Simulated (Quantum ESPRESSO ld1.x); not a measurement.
Lr III, configuration [Hg] 5f14 6p5 7s1 6d1 (not the ground configuration). Method: Dirac Kohn-Sham, exchange-only B88, spin-unpolarised, spherical densities, point nucleus; open shells are shared between the two j in proportion to 2j + 1; computed with ld1.x of Quantum ESPRESSO 7.5.

Spin-orbit splittings of the eigenvalues, e(l+1/2) - e(l-1/2), with zeta = 2 splitting/(2l+1) and mean radii in bohr:

| shell | occ. | splitting (eV) | zeta (eV) | <r> j=l-1/2 | <r> j=l+1/2 |
|---|---|---|---|---|---|
| 2p | 6 | 6848 | 4565 | 0.03730 | 0.04918 |
| 3p | 6 | 1624 | 1083 | 0.1149 | 0.1361 |
| 3d | 10 | 303.5 | 121.4 | 0.1165 | 0.1225 |
| 4p | 6 | 446.8 | 297.9 | 0.2619 | 0.3018 |
| 4d | 10 | 77.59 | 31.04 | 0.2947 | 0.3059 |
| 4f | 14 | 21.93 | 6.265 | 0.2873 | 0.2926 |
| 5p | 6 | 118.8 | 79.18 | 0.5497 | 0.6330 |
| 5d | 10 | 17.32 | 6.928 | 0.6868 | 0.7147 |
| 5f | 14 | 2.688 | 0.7680 | 0.9653 | 0.9970 |
| 6p | 5 | 19.01 | 12.67 | 1.291 | 1.559 |
| 6d | 1 | 1.150 | 0.4598 | 2.285 | 2.420 |

Run time: the run behind this took 0.91 s of wall time on one thread (processor not recorded).
